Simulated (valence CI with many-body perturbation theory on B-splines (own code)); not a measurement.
The numbers below are computed, except where a source is named.
# Basis-set convergence for Cn81+

Level of theory: configuration interaction combined with many-body perturbation theory (CI+MBPT): three valence electrons over a frozen Dirac-Fock core [Ar] 3d10, a basis of 9 s, 9 p, 8 d, 6 f, 3 g, 1 h functions for each j, with the one-electron correlation potential Σ1 (screened to all orders), the two-electron term Σ2, the three-electron term Σ3, Breit, model QED; selected single and double excitations, second order for the rest, scaled by the run's own slope (own B-spline code, finite nucleus).

No measured spectrum was set against this ion. As an estimate, large intervals hold to a few tenths of a per cent, small ones and those within an open d or f shell to about a per cent. The start configuration was taken from a lighter ion of the sequence.

The reference run has the lowest level (4s^2 4p1/2) J=1/2 and an ionisation energy of 7767.44 eV. Its largest variational space holds 9366 state functions.

Levels are named by their leading jj configuration (3d3/2^4 stands for four electrons in 3d with j = 3/2), which in mixed levels can hold well under half, so a name can repeat and another be missing. Letters in brackets count levels of one name in rising energy.

Changed runs:
A. basis 6 s, 6 p, 5 d, 3 f, 1 g
B. basis 5 s, 5 p, 4 d, 2 f

Excitation energies of the reference run in cm⁻¹, and shifts in cm⁻¹:

```tsv
Level	Reference	A	B
(4s 4p1/2^2) J=1/2	1699750	+18	+108
(4s^2 4p3/2) J=3/2	7780950	-86	-295
(4s 4p1/2 4p3/2) J=3/2 [a]	9264460	-233	-892
(4s 4p1/2 4p3/2) J=5/2	9395660	-54	-271
(4s 4p1/2 4p3/2) J=3/2 [b]	9552620	-5.4	+3.5
(4s 4p1/2 4p3/2) J=1/2	9578380	-8.4	+29
(4s^2 4d3/2) J=3/2	10270400	+38	+645
(4p1/2^2 4p3/2) J=3/2	11246000	-72	-226
(4s 4p1/2 4d3/2) J=3/2 [a]	11625800	-250	-649
(4s^2 4d5/2) J=5/2	11638400	-36	+352
(4s 4p1/2 4d3/2) J=5/2	11755500	-78	+19
(4s 4p1/2 4d3/2) J=1/2	11943700	+21	+676
Ionisation energy (eV)	7767.44	-0.045	-0.14
```

Time and hardware: 3 timed runs behind this needed 22 to 36 s of wall time each, on one thread of Arm Neoverse V1. The hosts were shared with other jobs, which can slow a run.
